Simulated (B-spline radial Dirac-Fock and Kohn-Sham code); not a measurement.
Core and valence levels of Pu⁺

System: Pu⁺, [Rn] 5f4 6d2 7s1 (an excited configuration); nuclear rms radius 5.8948 fm (A = 244).

Input file task.json (cfg lists n, l and occupation; rrms is the nuclear radius in fm):

```json
{"items": [{
  "Z": 94,
  "q": 1,
  "cfg": [[1, 0, 2], [2, 0, 2], [2, 1, 6], [3, 0, 2], [3, 1, 6], [3, 2, 10], [4, 0, 2], [4, 1, 6], [4, 2, 10], [4, 3, 14], [5, 0, 2], [5, 1, 6], [5, 2, 10], [5, 3, 4], [6, 0, 2], [6, 1, 6], [6, 2, 2], [7, 0, 1]],
  "A": 244,
  "rrms": 5.8948,
  "do": ["binding"]
}]}
```

Launch: `python xray_run.py task.json out`

Calculated with a radial B-spline solver, using relaxed Dirac-Fock hole states (ΔSCF) with Breit and QED corrections and a finite nucleus. Correlation and solid-state effects are left out. Energies are counted from the vacuum level. Subshells whose hole state is unreliable or did not converge are left out.

All terms are in eV, carry their sign (relaxation lowers the binding energy) and add up to the binding energy; ⟨r⟩ is the mean radius of the orbital in the initial state.

| subshell | −ε (Koopmans) | relaxation | Breit | QED | binding energy | ⟨r⟩ (bohr) |
| --- | --- | --- | --- | --- | --- | --- |
| 1s | 122702.7 | -107.62 | -517.38 | -276.67 | 121801.0 | 0.013 |
| 2s | 23309.8 | -64.86 | -64.86 | -46.40 | 23133.7 | 0.055 |
| 2p1/2 | 22469.1 | -70.84 | -107.40 | -4.09 | 22286.7 | 0.044 |
| 2p3/2 | 18203.3 | -64.33 | -56.37 | -6.15 | 18076.5 | 0.055 |
| 3s | 6023.0 | -37.27 | -12.89 | -10.90 | 5961.9 | 0.142 |
| 3p1/2 | 5640.7 | -38.93 | -21.78 | -1.28 | 5578.7 | 0.134 |
| 3p3/2 | 4642.4 | -35.33 | -10.62 | -1.66 | 4594.8 | 0.152 |
| 3d3/2 | 4042.8 | -39.14 | -9.45 | 0.76 | 3995.0 | 0.131 |
| 3d5/2 | 3844.2 | -37.97 | -6.22 | 0.27 | 3800.3 | 0.137 |
| 4s | 1611.5 | -18.01 | -2.95 | -2.91 | 1587.6 | 0.309 |
| 4p1/2 | 1436.8 | -18.18 | -5.13 | -0.27 | 1413.2 | 0.307 |
| 4p3/2 | 1170.4 | -16.30 | -2.11 | -0.38 | 1151.6 | 0.343 |
| 4d3/2 | 892.0 | -16.63 | -1.56 | 0.23 | 874.1 | 0.339 |
| 4d5/2 | 843.0 | -16.08 | -0.78 | 0.11 | 826.3 | 0.349 |
| 4f5/2 | 475.9 | -16.99 | 0.01 | 0.22 | 459.1 | 0.337 |
| 4f7/2 | 463.1 | -16.70 | 0.35 | 0.17 | 446.9 | 0.343 |
| 5s | 387.1 | -7.93 | -0.63 | -0.72 | 377.9 | 0.643 |
| 5p1/2 | 315.7 | -7.61 | -1.09 | -0.04 | 306.9 | 0.668 |
| 5p3/2 | 251.2 | -6.68 | -0.35 | -0.06 | 244.1 | 0.742 |
| 5d3/2 | 142.8 | -5.93 | -0.16 | 0.07 | 136.8 | 0.826 |
| 5d5/2 | 132.9 | -5.66 | -0.01 | 0.05 | 127.3 | 0.853 |
| 5f | 21.80 | -3.30 | 0.12 | 0.04 | 18.66 | 1.261 |
| 6p1/2 | 48.75 | -2.02 | -0.18 | 0.00 | 46.55 | 1.559 |
| 6p3/2 | 36.90 | -1.52 | -0.04 | 0.00 | 35.34 | 1.781 |
| 6d | 12.17 | -0.53 | 0.01 | 0.01 | 11.66 | 2.764 |
| 7s | 12.03 | -0.17 | -0.01 | -0.02 | 11.84 | 3.704 |

For the deepest level, K (1s), the Breit terms make up -0.425 % of the binding energy, QED -0.227 % and orbital relaxation -0.088 %.

Spin-orbit splittings: 2p 4210.2 eV, 3p 983.9 eV, 3d 194.7 eV, 4p 261.6 eV, 4d 47.78 eV, 4f 12.24 eV, 5p 62.86 eV, 5d 9.51 eV.
